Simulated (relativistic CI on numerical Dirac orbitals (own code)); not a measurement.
Electric-dipole lines of No³²⁺

Computed by Dirac-Coulomb-Breit CI, orbitals from a KLI potential per configuration, a model potential for QED, unscaled Slater integrals (own radial code, finite nucleus).

Configuration list (outside the closed core [Kr] 4d10 4f14): 5s2 5p6 5d2, 5s2 5p6 5d 5f, 5s2 5p5 5d3, 5s2 5p6 5d 5g, 5s2 5p6 5d 6s, 5s 5p6 5d3, 5s2 5p5 5d2 5f, 5s2 5p6 5f 6s, 5s2 5p6 5d 6p, 5s2 5p5 5d2 5g, 5s 5p6 5d2 5f, 5s2 5p6 6s 6p, 5s2 5p6 5d 6d, 5s2 5p6 5f 5g, 5s2 5p5 5d2 6s, 5s 5p6 5d2 5g, 5s2 5p6 5d 6f, 5s2 5p6 5g 6p, 5s2 5p6 5d 7s, 5s2 5p5 5d2 6p, 5s2 5p6 5f2, 5s2 5p5 5f3, 5s2 5p6 5g2, 5s2 5p5 5f 5g2, 5s2 5p6 6s2, 5s2 5p5 5f 6s2, 5p6 5d4, 5p5 5d5, 5p5 5d4 5f, 5s2 5p6 5f 6p, 5s2 5p5 5f2 6p, 5s2 5p6 5g 6s, 5s2 5p5 5f 5g 6s, 5s2 5p6 6p2, 5s2 5p5 5f 6p2. Double excitations out of closed p, d and f shells are left out; levels of such configurations are missing from the list, as are those of other unlisted configurations, and high levels can miss mixing partners. These lack a partner that the ground configuration has and come out too high: 5s2 5p5 5d2 5g, 5s 5p6 5d2 5f, 5s2 5p5 5d2 6s, 5s 5p6 5d2 5g, 5s2 5p5 5d2 6p.

```csv
λ vac (Å),Lower,Upper,A (s⁻¹),log gf,S velocity/length
33.845,5s2 5p6 5d2 3F_2 [1],5s2 5p5 5d2 6s 3G°_3 [350],2.37e+12,0.46,0.87
43.150,5s2 5p6 5d2 3F_2 [1],5s2 5p5 5d3 3D°_1 [109],4.86e+12,0.61,0.83
43.228,5s2 5p6 5d2 3F_3 [3],5s2 5p5 5d3 1G°_4 [122],1.25e+12,0.50,0.81
43.605,5s2 5p6 5d2 3P_2 [4],5s2 5p5 5d3 3S°_1 [123],4.41e+12,0.58,0.80
43.792,5s2 5p6 5d2 3F_3 [3],5s2 5p5 5d3 3D°_3 [119],1.87e+12,0.57,0.85
43.822,5s2 5p6 5d2 1G_4 [6],5s2 5p5 5d3 1G°_4 [122],4.84e+12,1.10,0.78
43.833,5s2 5p6 5d2 1G_4 [6],5s2 5p5 5d3 1F°_3 [121],3.45e+12,0.84,0.88
43.979,5s2 5p6 5d2 3P_1 [5],5s2 5p5 5d3 3D°_2 [120],2.71e+12,0.59,0.80
44.072,5s2 5p6 5d2 1D_2 [8],5s2 5p5 5d3 3D°_3 [161],3.23e+12,0.82,0.82
44.103,5s2 5p6 5d2 3F_3 [3],5s2 5p5 5d3 3D°_2 [118],3.40e+12,0.69,0.88
44.110,5s2 5p6 5d2 1D_2 [8],5s2 5p5 5d3 3P°_2 [156],3.51e+12,0.71,0.85
44.166,5s2 5p6 5d2 3F_4 [7],5s2 5p5 5d3 3D°_3 [149],3.10e+12,0.80,0.86
44.170,5s2 5p6 5d2 3F_4 [7],5s2 5p5 5d3 3G°_5 [148],4.42e+12,1.15,0.80
44.230,5s2 5p6 5d2 3P_2 [4],5s2 5p5 5d3 3D°_3 [119],1.52e+12,0.49,0.84
44.313,5s2 5p6 5d2 3F_4 [7],5s2 5p5 5d3 3F°_4 [146],4.25e+12,1.05,0.79
44.396,5s2 5p6 5d2 1D_2 [8],5s2 5p5 5d3 3D°_1 [151],4.33e+12,0.58,0.81
45.024,5s2 5p6 5d2 3F_2 [1],5s2 5p5 5d3 3F°_2 [108],4.43e+12,0.83,0.85
45.877,5s2 5p6 5d2 3F_3 [3],5s2 5p5 5d3 3H°_4 [114],1.18e+12,0.53,0.80
46.407,5s2 5p6 5d2 1G_4 [6],5s2 5p5 5d3 3I°_5 [115],1.43e+12,0.71,0.81
59.212,5s2 5p6 5d2 3F_2 [1],5s2 5p6 5d 5f 3G°_3 [82],3.21e+12,1.07,0.87
59.687,5s2 5p6 5d2 1G_4 [6],5s2 5p6 5d 5f 1H°_5 [102],5.42e+11,0.50,0.94
60.313,5s2 5p6 5d2 3F_2 [1],5s2 5p6 5d 5f 3F°_3 [79],8.20e+11,0.50,0.81
60.365,5s2 5p5 5d3 3G°_5 [19],5s2 5p5 5d2 5f 3H_6 [321],1.07e+12,0.88,0.83
60.583,5s2 5p6 5d2 3F_3 [3],5s2 5p6 5d 5f 3D°_3 [93],8.71e+11,0.53,0.84
60.594,5s2 5p5 5d3 3H°_6 [23],5s2 5p5 5d2 5f 3I_7 [320],2.24e+12,1.27,0.84
60.754,5s2 5p5 5d3 3G°_5 [28],5s2 5p5 5d2 5f 3H_6 [351],2.25e+12,1.21,0.82
60.930,5s2 5p6 5d2 3F_3 [3],5s2 5p6 5d 5f 3G°_4 [91],1.98e+12,1.00,0.88
60.952,5s2 5p6 5d2 3P_0 [2],5s2 5p6 5d 5f 3D°_1 [83],2.22e+12,0.57,0.89
61.424,5s2 5p6 5d2 3P_2 [4],5s2 5p6 5d 5f 3D°_3 [93],1.09e+12,0.63,0.90
61.456,5s2 5p6 5d2 1G_4 [6],5s2 5p6 5d 5f 3G°_5 [94],2.31e+12,1.16,0.90
61.507,5s2 5p6 5d2 3P_2 [4],5s2 5p6 5d 5f 3D°_2 [92],1.52e+12,0.63,0.86
61.912,5s2 5p5 5d3 3F°_3 [13],5s2 5p5 5d2 5f 3G_4 [186],2.23e+12,1.06,0.91
62.118,5s2 5p6 5d2 1G_4 [6],5s2 5p6 5d 5f 3G°_4 [91],7.86e+11,0.61,0.78
62.155,5s2 5p5 5d3 3D°_2 [10],5s2 5p5 5d2 5f 3F_3 [174],1.39e+12,0.75,0.92
63.623,5s2 5p6 5d2 3F_2 [1],5s2 5p5 5d3 3D°_2 [66],1.05e+12,0.50,0.87
66.014,5s2 5p6 5d2 3F_4 [7],5s2 5p6 5d 5f 1H°_5 [102],1.50e+12,1.03,0.95
66.994,5s2 5p6 5d2 1D_2 [8],5s2 5p6 5d 5f 1F°_3 [101],1.75e+12,0.92,0.87
67.356,5s2 5p6 5d2 3F_3 [3],5s2 5p6 5d 5f 3F°_3 [79],5.81e+11,0.44,0.80
67.481,5s2 5p6 5d2 1D_2 [8],5s2 5p6 5d 5f 3P°_2 [100],1.42e+12,0.69,0.90
67.789,5s2 5p6 5d2 3F_4 [7],5s2 5p6 5d 5f 3F°_4 [96],1.60e+12,1.00,0.81
68.221,5s2 5p6 5d2 3F_3 [3],5s2 5p6 5d 5f 1G°_4 [77],5.04e+11,0.50,0.92
69.648,5s2 5p6 5d2 3F_3 [3],5s2 5p6 5d 5f 3F°_2 [70],6.39e+11,0.37,0.80
69.714,5s2 5p6 5d2 1G_4 [6],5s2 5p6 5d 5f 1G°_4 [77],7.43e+11,0.69,0.77
70.021,5s2 5p6 5d2 3F_4 [7],5s2 5p5 5d3 3D°_3 [89],1.06e+12,0.73,0.83
72.997,5s2 5p6 5d2 3F_2 [1],5s2 5p5 5d3 3F°_2 [33],5.25e+11,0.32,0.65
```

Terms are leading LS components. Brackets give the number of a level in order of energy, since labels repeat. The list gives strong lines, with weight on those to low levels, among the lowest 400 of 6593 levels, so that lines to higher ones, which can be the strongest, are missing. Levels whose partners in the same complex of configurations lie outside the list can be far off, and so can their lines. Rates are taken at the computed energies, electric ones in the length gauge. A velocity-to-length ratio far from 1 marks an uncertain rate.

At this charge energies of transitions that change n are usually good to better than 1 %, and those within a shell (Δn = 0) to a few per cent. Terms inside the open d or f shell come out 10 to 20 % too wide with unscaled integrals.

LS names give the leading component of a level, which can be under half, so a name can repeat, a term be missing and a line seem to break the LS rules.

Time and hardware: the run behind this took 6.9 s of wall time on one thread of Intel Xeon 6975P-C (Granite Rapids). The host was shared with other jobs.
